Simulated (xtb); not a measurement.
trifluoromethane (CHF$_{3}$), singlet, geometry from GFN2-xTB. Base run: xtb with GFN2-xTB.

The xtb input:
```
$ xtb mol.xyz --gfn 2 --json

# file mol.xyz
5

C      0.00184574     0.00147866     0.33702587
H      0.00789083     0.00632154     1.44084271
F      0.02727377     1.24268325    -0.13386700
F      1.06198689    -0.64643979    -0.13124532
F     -1.09136790    -0.59793163    -0.11966522
```

Variants of this job, named by their change:

```
change          ΔE vs base (kJ/mol)  HOMO-LUMO gap (eV)  dipole (D)  G_solv (kcal/mol)  SCF cycles
--------------  -------------------  ------------------  ----------  -----------------  ----------
base                           0.00               16.04        2.13                  -           8
alpb = toluene                -3.98               16.10        2.21              -1.03           8
alpb = thf                    -2.24               16.12        2.29              -0.83           8
acc = 0.1                      0.00               16.04        2.13                  -          10
acc = 0.0001                   0.00               16.04        2.13                  -          13
```

ALPB and GBSA are two models with their own fitted parameters for each solvent, which aren't always the measured dielectric constant.
